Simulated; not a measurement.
All-electron atom: neutral aluminium in [Ne] 3s2 3p1. All-electron calculation, scalar-relativistic Kohn-Sham, OLYP, spin-unpolarised, spherical densities, finite nucleus; Fermi nuclear charge, rms radius 3.061 fm. Program: a radial shooting solver on a logarithmic mesh with Libxc functionals.

Unscreened Slater integrals over Kohn-Sham orbitals (hartree).

integral      value
F0(3p,3p)   0.26047
F2(3p,3p)   0.12799
F0(3p,3s)   0.29783
G1(3p,3s)   0.18409
F0(3p,2p)   0.36212
F2(3p,2p)  0.041581
G0(3p,2p)  0.015815
G2(3p,2p)  0.014840
F0(3p,2s)   0.36063
G1(3p,2s)  0.012470
F0(3s,3s)   0.35487
F0(3s,2p)   0.47380
G1(3s,2p)  0.027264
F0(3s,2s)   0.47221
G0(3s,2s)  0.021459
F0(2p,2p)    1.5346
F2(2p,2p)   0.70001
F0(2p,2s)    1.4854
G1(2p,2s)   0.89092
F0(2s,2s)    1.4554

Derived for the open shells (J is the average intra-shell exchange parameter used in DFT+U). 3p: J = F2/5 = 0.02560 hartree.

Run time: the calculation behind this took 0.08 s on one thread (processor not recorded).
